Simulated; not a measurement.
Reaction (substitution at a C–B bond): `CB[Te]C` + `SB(Cl)Cl` → `CSB(Cl)Cl` + `B[Te]C`

Isolated molecules relaxed with PBE0-D4/def2-TZVP; ΔE leaves out vibrations. CBS: MP2 limit from def2 TZ/QZ plus the TZ coupled-cluster correction, frozen cores. DFT in def2-TZVPP. def2 core potentials past Kr. For Te outer-core shells are correlated without core-valence functions, which leaves a few kJ/mol of doubt a bond. Each species was taken in one conformer, which may not be the lowest.

| level | ΔE (kcal/mol) | difference from CCSD(T)/CBS |
| --- | --- | --- |
| ωB97M-V | 11.8 | 0.4 |
| B2PLYP | 11.3 | -0.1 |
| PBE | 11.2 | -0.2 |
| MP2/def2-TZVPP | 11.5 | 0.1 |
| SCS-MP2/def2-TZVPP | 11.1 | -0.3 |
| CCSD/def2-TZVPP | 11.9 | 0.5 |
| CCSD(T)/def2-TZVPP | 11.5 | 0.1 |
| MP2/def2-QZVPP | 11.4 | 0.0 |
| SCS-MP2/def2-QZVPP | 11.0 | -0.4 |
| HF/CBS(def2) | 11.7 | 0.3 |
| CCSD(T)/CBS | 11.4 | 0 |

Largest T1 diagnostic among the species: 0.015.

CCSD(T)/CBS has its own doubt, a few kJ/mol and more with outer-core shells, so smaller differences from it don't rank the levels.

Wall-clock times of runs on species here (5 to 11 atoms): PBE0-D4/def2-TZVPP single point (4 runs), 1.6 to 2.9 s each; PBE0-D4/def2-TZVP vibrational analysis (3 runs), 34 to 97 s each. They ran on 2 to 4 threads of various Arm Neoverse and Intel Xeon processors. The hosts were shared with other jobs. The program was a development build.
